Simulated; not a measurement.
The same ligand exchange along the group F, Cl, Br.

Gas-phase electronic energies from the program, PBE0-D4/def2-TZVP geometries. CBS: MP2 limit from def2 TZ/QZ plus the TZ coupled-cluster correction, frozen cores. This one scheme is used for every species. For Br outer-core shells are correlated without core-valence functions, which leaves a few kJ/mol of doubt a bond. Scalar relativity is left out up to krypton. One conformer a species, not always the lowest. Close contacts that the SMILES don't draw, and that count in the energies: Br···Al 2.67 Å in `[CH3][AlH][SiH2]Br`.

Task: Order these by ΔE at CCSD(T)/CBS, lowest first. (An estimate is asked.)
A. `[CH3][AlH][SiH2]Br` + `N[SiH3]` → `[SiH3]N[SiH2]Br` + `[CH3][AlH2]`
B. `[CH3][AlH][SiH2]F` + `N[SiH3]` → `F[SiH2]N[SiH3]` + `[CH3][AlH2]`
C. `[CH3][AlH][SiH2]Cl` + `N[SiH3]` → `[SiH3]N[SiH2]Cl` + `[CH3][AlH2]`

Result: B (-89.9 kJ/mol), C (-69.6 kJ/mol), A (-59.1 kJ/mol).

Largest T1 diagnostic: 0.011, for `[CH3][AlH][SiH2]F`.

Wall-clock times of runs on species here: PBE0-D4/def2-TZVP vibrational analysis (7 runs), 15 s to 5.8 min each. They ran on 2 to 4 threads of various AMD EPYC, Arm Neoverse and Intel Xeon processors (where recorded), plus one NVIDIA H100 GPU for one of the runs. Some shared hosts and GPUs; development build.
